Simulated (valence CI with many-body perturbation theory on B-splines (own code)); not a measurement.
Values are calculated unless marked as measured or tabulated.
Sensitivity of CI+MBPT for Mt36+

Method: relativistic CI+MBPT: five valence electrons over a frozen Dirac-Fock core [Xe] 4f14, radial functions for each j: 6 s, 6 p, 5 d, 5 f, 1 g, with the one-electron correlation potential Σ1, the two-electron term Σ2, the three-electron term Σ3, Breit, model QED; selected CI, second order for the rest, scaled by the run's own slope (own B-spline code, finite nucleus).

No measured spectrum was set against this ion. As an estimate, large intervals hold to a few tenths of a per cent, small ones and those within an open d or f shell to about a per cent. Only levels of the ground parity were solved; by the run's estimate the other parity begins above the list, which can be wrong where configurations are misplaced.

The reference run has the lowest level (5d3/2^4 5d5/2) J=5/2 and an ionisation energy of 1235.68 eV. Its largest variational space holds 9999 state functions.

Levels are named by their leading jj configuration (3d3/2^4 stands for four electrons in 3d with j = 3/2), which in mixed levels can hold well under half, so a name can repeat and another be missing. Letters in brackets count levels of one name in rising energy.

Changed runs:
A. Davidson tolerance 2e-05 → 0.0003
B. box radius (bohr) 5.0932 → 1.95
C. lowest core n in screening and Σ2 4 → 4
D. factor on the speed of light 1 → 0.9 (bad on purpose)

Excitation energies of the reference run in cm⁻¹, and shifts in cm⁻¹:

```tsv
Level	Reference	A	B	C	D
(5d3/2^3 5d5/2^2) J=5/2 [a]	232782	0	-0.6	0	+63945
(5d3/2^3 5d5/2^2) J=7/2 [a]	261430	0	-0.6	0	+63575
(5d3/2^3 5d5/2^2) J=3/2 [a]	265340	0	+1.9	0	+63774
(5d3/2^3 5d5/2^2) J=11/2	268845	0	+2.3	0	+63653
(5d3/2^3 5d5/2^2) J=9/2	279713	0	-27	0	+63897
(5d3/2^3 5d5/2^2) J=5/2 [b]	288200	0	+0.3	0	+64073
(5d3/2^3 5d5/2^2) J=1/2	297919	0	+2.5	0	+65052
(5d3/2^3 5d5/2^2) J=7/2 [b]	298361	0	+0.1	0	+64060
(5d3/2^3 5d5/2^2) J=3/2 [b]	342560	0	+2.0	0	+64981
(5d3/2^2 5d5/2^3) J=5/2 [a]	491282	0	+1.5	0	+127329
(5d3/2^2 5d5/2^3) J=7/2 [a]	514085	0	+0.9	0	+127719
(5d3/2^2 5d5/2^3) J=11/2	518932	0	+1.8	0	+127730
Ionisation energy (eV)	1235.68	0	+0.0034	0	-5.43
```

No effect on these energies: A, C.

Time and hardware: 5 timed runs behind this needed 2 to 2.2 min of wall time each (median 2.2 min), on one thread of Arm Neoverse N1. The hosts were shared with other jobs, which can slow a run.
